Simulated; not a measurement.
All-electron atom: Lr71+ in [Ar] 3d10 4s1 4p2 5p1 (not the ground configuration). Method: scalar-relativistic Kohn-Sham, r2SCAN, spin-unpolarised, spherical densities, finite nucleus; meta-GGA in the generalised Kohn-Sham scheme; Fermi nuclear charge, rms radius 5.95 fm (estimated from 0.836 A^(1/3) + 0.57 fm); computed with a radial shooting solver on a logarithmic mesh with Libxc functionals.

Local quantities along the radius. ELF = 1/(1 + alpha^2) is the electron localisation function; alpha = (tau - tau_W)/tau_unif compares the Pauli kinetic energy density with that of the uniform gas. tau is taken from the large components.

r (bohr)     ELF    alpha
0.0007122  1.000  0.01542
0.0008095  1.000  0.01655
0.0009127  1.000  0.01778
0.001037   1.000  0.01930
0.001179   1.000  0.02110
0.001329   0.999  0.02310
0.001511   0.999  0.02566
0.001717   0.999  0.02876
0.001936   0.999  0.03232
0.0022     0.999  0.03703
0.002501   0.998  0.04297
0.00282    0.998  0.05004
0.003205   0.996  0.05978
0.003642   0.995  0.07268
0.004107   0.992  0.08880
0.004668   0.988   0.1121
0.005305   0.979   0.1447
0.005981   0.966   0.1876
0.006798   0.940   0.2526
0.007726   0.893   0.3465
0.008711   0.818   0.4710
0.009901   0.701   0.6531
0.01125    0.560   0.8866
0.01269    0.440    1.127
0.01442    0.358    1.339
0.01639    0.334    1.412
0.01848    0.364    1.321
0.021      0.448    1.109
0.02387    0.563   0.8805
0.02691    0.664   0.7112
0.03059    0.736   0.5992
0.03477    0.762   0.5588
0.0392     0.742   0.5896
0.04455    0.663   0.7136
0.05063    0.524   0.9530
0.05709    0.393    1.244
0.06489    0.330    1.426
0.07375    0.376    1.287
0.08315    0.504   0.9910
0.0945     0.654   0.7272
0.1074     0.745   0.5854
0.1211     0.768   0.5502
0.1376     0.725   0.6156
0.1564     0.592   0.8309
0.1764     0.400    1.224
0.2005     0.257    1.701
0.2278     0.238    1.790
0.2569     0.269    1.650
0.292      0.188    2.076
0.3318     0.060    3.954
0.3741     0.031    5.608
0.4252     0.053    4.248
0.4833     0.128    2.609
0.5449     0.170    2.211
0.6193     0.109    2.861
0.7039     0.033    5.401
0.7936     0.006    13.17
0.902      0.000    46.41
1.025      0.000    228.7

On this mesh the ELF has minima near r = 0.016, 0.065, 0.37 bohr, which separate the shells, and maxima near 0.035 (0.76), 0.12 (0.77), 0.26 (0.27), 0.54 (0.17).

Self-consistent cycle (total energy in hartree, residual of the potential): 1: -32544.04064, 2e+02; 2: -32618.79995, 1e+02; 3: -32672.76557, 1e+00; 4: -32673.28701, 8e-01; 5: -32673.22907, 7e-03; 6: -32673.23104, 9e-04; 7: -32673.23125, 1e-04; 8: -32673.23125, 5e-05; 9: -32673.23125, 3e-05; 10: -32673.23125, 1e-05; 11: -32673.23125, 2e-07.

Timing: the run behind this took 0.09 s on one thread (processor not recorded).
